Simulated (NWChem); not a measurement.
Molecule: C2H10AlN; SMILES of its parts CNC.[AlH3]

```xyz
14

Al    -0.0001    -1.5412    -0.0263
H      1.3727    -1.9510     0.7065
H     -1.3730    -1.9510     0.7065
H     -0.0001    -1.5097    -1.6352
C     -1.2210     1.1357    -0.1399
N     -0.0002     0.4937     0.3578
C      1.2211     1.1357    -0.1387
H     -1.2494     2.2094     0.1106
H     -1.2620     1.0231    -1.2328
H     -2.0986     0.6338     0.2890
H     -0.0007     0.5478     1.3786
H      1.2495     2.2093     0.1124
H      1.2629     1.0236    -1.2316
H      2.0983     0.6335     0.2907
```
Atoms are numbered in this order, from 1.

All runs: NWChem. Pople sets run with spherical d functions. STO-3G and 3-21G are far too small for this property and stand as cheap habits. Geometry: optimised at PBE0/def2-SVP. Not confirmed as a minimum by frequencies. Field at 589 nm.

```json
[
 {"level": "B3LYP/STO-3G", "isotropic polarisability (bohr³)": "26.3", "anisotropy (bohr³)": "3.2"},
 {"level": "B3LYP/6-31G*", "isotropic polarisability (bohr³)": "55.4", "anisotropy (bohr³)": "6.1"},
 {"level": "B3LYP/def2-SVP", "isotropic polarisability (bohr³)": "___", "anisotropy (bohr³)": "6.5"}
]
```

**Question.** Some entries are withheld; supply them.

**Answer.** 
- B3LYP/def2-SVP, isotropic polarisability (bohr³): 59.6
